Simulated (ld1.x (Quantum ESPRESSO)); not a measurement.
LDA (PZ) PAW dataset for radium (Ra), fully relativistic all-electron reference.

Ra, PAW, made with ld1.x (Quantum ESPRESSO) 7.5 (LDA (PZ), fully relativistic). Core [Xe] 4f14 5d10, reference 6s2 6p6 6d0 7s1 7p0 (charge +1). Waves: 6s (bound): rcut 2.15, rcutus 2.45 bohr; 7s (bound): rcut 2.15, rcutus 2.45 bohr; 6p (bound): rcut 3.50, rcutus 3.80 bohr; 7p (bound, empty): rcut 3.50, rcutus 3.80 bohr; 6d (bound, empty): rcut 2.55, rcutus 3.15 bohr; 6d channel at 1.05 Ry: rcut 2.55, rcutus 3.15 bohr; 5f channel at 0.45 Ry: rcut 2.45, rcutus 3.30 bohr; 5f channel at 0.78 Ry: rcut 2.45, rcutus 3.30 bohr. Local part: all-electron potential smoothed inside 2.00 bohr (lloc = -1). Core correction: Bessel-smoothed model core, default radius (core density twice the valence density). Augmentation charge: BESSEL, radius 1.65 bohr.

Open shells are filled in proportion to 2j + 1 (rel_dist='average').

Poles of the logarithmic derivatives, all-electron (AE) and pseudo (PS). s: poles at -3.0, 0.4, 4.4 (AE) and -3.0, 0.4, 1.2, 4.4 (PS) Ry. p1/2: poles at -1.9, 1.0 (AE) and -1.9, 0.6 (PS) Ry. p3/2: poles at -1.5, 1.4 (AE) and -1.4, 0.7 (PS) Ry. d3/2: poles at -0.1, 2.8 (AE) and -0.1, 2.9 (PS) Ry. d5/2: poles at -0.0, 3.0 (AE) and -0.0, 2.9 (PS) Ry. f5/2: poles at -0.0, 1.9 (AE) and -0.1, 1.8 (PS) Ry. f7/2: poles at -0.0, 1.9 (AE) and -3.0, -0.1, 1.8 (PS) Ry. Test radius 4.12 bohr.

- Configuration tests: test run stopped at test 4 of 7 (negative rho), 1 before it not solved; not counted: 6s2 6p6 6d0 7s0 7p0 (solver errors, printed error -345 eV)

The ghost test of this file was not conclusive.

The calculation behind this needed 3.3 s of wall time on one thread (processor not recorded).
